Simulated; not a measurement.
Results of a calculation; reference values are marked as such.
All-electron atom: Se I in [Ar] 3d10 4s2 4p3.75 5s0.25 (fractional occupations, a model configuration). Code: a radial shooting solver on a logarithmic mesh with Libxc functionals. Model: scalar-relativistic Kohn-Sham, BLYP, spin-polarised, spherical densities, finite nucleus; open shells are filled with parallel spins first; Fermi nuclear charge, rms radius 4.14 fm.

Local quantities along the radius. ELF = 1/(1 + alpha^2) is the electron localisation function; alpha = (tau - tau_W)/tau_unif compares the Pauli kinetic energy density with that of the uniform gas (summed over spins); -r V(r) is the screened charge that the Kohn-Sham potential of spin up presents (atomic units); r v_xc is r times the local exchange-correlation potential of spin up (hartree bohr). tau is taken from the large components.

r (bohr)	ELF	alpha	-r V(r)	r v_xc
0.003188	1.000	0.02030	33.59	-0.1335
0.00432	1.000	0.02212	33.42	-0.1617
0.005902	0.999	0.02533	33.19	-0.1987
0.007999	0.999	0.03067	32.89	-0.2436
0.01093	0.998	0.04037	32.48	-0.2985
0.01481	0.997	0.05833	31.94	-0.3587
0.02023	0.991	0.09735	31.21	-0.4224
0.02742	0.966	0.1885	30.30	-0.4780
0.03716	0.844	0.4293	29.16	-0.5178
0.05077	0.486	1.028	27.70	-0.5397
0.06881	0.294	1.550	25.96	-0.5658
0.09401	0.487	1.027	23.89	-0.6816
0.1274	0.754	0.5706	21.56	-0.8247
0.1727	0.757	0.5661	18.92	-0.8792
0.2359	0.377	1.285	15.97	-0.8359
0.3197	0.290	1.567	12.97	-0.8577
0.4368	0.680	0.6860	9.979	-1.093
0.5919	0.772	0.5440	7.269	-1.148
0.8022	0.563	0.8802	5.139	-1.016
1.096	0.211	1.933	3.561	-0.8540
1.485	0.430	1.151	2.522	-0.8932
2.029	0.786	0.5216	1.730	-0.9269
2.75	0.698	0.6577	1.148	-0.8060
3.757	0.268	1.653	0.7580	-0.6186
5.092	0.039	4.936	0.5272	-0.4640
6.901	0.131	2.571	0.4022	-0.3759
9.427	0.916	0.3025	0.3318	-0.3244
12.78	0.999	0.02469	0.2621	-0.2608
17.45	1.000	0.001160	0.1938	-0.1936

On this mesh the ELF has minima near r = 0.069, 0.27, 1.1, 5.1 bohr, which separate the shells, and maxima near 0.15 (0.79), 0.59 (0.77), 2.0 (0.79).

Self-consistent cycle (total energy in hartree, residual of the potential): 1: -2429.144081, 3e+00; 2: -2430.013908, 2e+00; 3: -2430.332893, 5e-01; 4: -2430.347311, 9e-02; 5: -2430.348005, 4e-02; 6: -2430.348157, 2e-02; 7: -2430.348190, 1e-03; 8: -2430.348190, 8e-04; 9: -2430.348189, 9e-04; 10: -2430.348190, 2e-04; 11: -2430.348190, 1e-05; 12: -2430.348190, 2e-06; 13: -2430.348190, 5e-07; 14: -2430.348190, 4e-07; 15: -2430.348190, 1e-08; 16: -2430.348190, 7e-09; 17: -2430.348190, 3e-09.

Time and hardware: the run behind this needed 0.22 s (wall time) on one thread of Intel Xeon Platinum 8375C. The host was shared, so the time is rough.
